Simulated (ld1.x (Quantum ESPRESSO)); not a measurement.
boron: PAW pseudisation with LDA (PZ), scalar-relativistic reference atom.

ld1.x (Quantum ESPRESSO) 7.5 input, shortened:

```
&input
   title='B', zed=5., rel=1, dft='PZ', iswitch=3,
   config='[He] 2s2 2p0.5 3d-2'
 /
 &inputp
   pseudotype=3, lpaw=.true., tm=.true., lloc=-1, rcloc=1.15,
   nlcc=.true., new_core_ps=.true.,
   which_augfun='BESSEL', rmatch_augfun=0.90
 /
6
2S  1  0   2.00   0.00  0.90  1.20  0.0
2S  1  0   0.00   0.85  0.90  1.20  0.0
2P  2  1   0.50   0.00  2.15  2.85  0.0
2P  2  1   0.00   3.00  2.15  2.85  0.0
3D  3  2  -2.00   0.10  2.00  2.55  0.0
3D  3  2  -2.00   1.00  2.00  2.55  0.0
 &test
   configts(1)='2s2 2p0.5'
 /
```

All-electron outer shells of the reference configuration (LDA (PZ), scalar-relativistic, ld1.x):

```json
{"shell": "2s", "level (eV)": "-14.06", "outermost node (bohr)": "0.46", "outermost maximum (bohr)": "1.48"}
{"shell": "2p", "level (eV)": "-8.20", "outermost node (bohr)": "–", "outermost maximum (bohr)": "1.48"}
```

Problem. Is the overlap operator S = 1 + Σ q|β⟩⟨β| positive definite (Bessel basis up to 400 Ry)?

Solution. No: its lowest eigenvalue is -0.880, in the d channel, so the generalised eigenproblem breaks down once the basis is large enough.

Its largest configuration-test error is +7.3 meV (2s2 2p1). Test run stopped at test 2 of 9 (negative rho).

The ghost test of this file was not conclusive. Its overlap operator is not positive definite in a basis up to 400 Ry (lowest eigenvalue d -0.88), so the file is unfit for use: the generalised eigenproblem breaks down once the basis is large enough, and its test numbers describe a broken file.

Time and hardware: the calculation behind this took 0.82 s (wall time) on one thread (processor not recorded).
